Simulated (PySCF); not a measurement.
Finite-field polarisability of F+ (fluorine, charge +1)

[He] 2s2 2p4, high-spin 3P determinant. Calculation: PySCF 2.14, in aug-cc-pwCVDZ (5s4p2d, 27 functions); the non-relativistic Hamiltonian (point nucleus). Frozen: 1s2. Energy changes in a uniform field (μhartree):

| axis | F (au) | HF | MP2 | CCSD | CCSD(T) |
| --- | --- | --- | --- | --- | --- |
| x | 0.011 | -105.753 | -107.160 | -107.148 | -107.328 |
| x | 0.022 | -423.032 | -428.666 | -428.620 | -429.341 |
| y | 0.011 | -92.229 | -96.401 | -97.491 | -97.745 |
| y | 0.022 | -368.999 | -385.705 | -390.070 | -391.090 |

By symmetry the remaining axis equals x.

**Question.** Derive α along x at CCSD(T) from the two fields.

**Answer.** With ΔE = −αF²/2 − γF⁴/24, α = −(16 ΔE(F) − ΔE(2F))/(6F²) = 1.774 bohr³.

**Question.** And the mean polarisability at each level?

**Answer.** The components xx, yy, zz at CCSD(T) are 1.774, 1.615, 1.774, the third axis being equal by symmetry to one of the two computed. Means: HF 1.673, MP2 1.712, CCSD 1.718, CCSD(T) 1.721 bohr³.

A double-zeta set is small for polarisabilities.
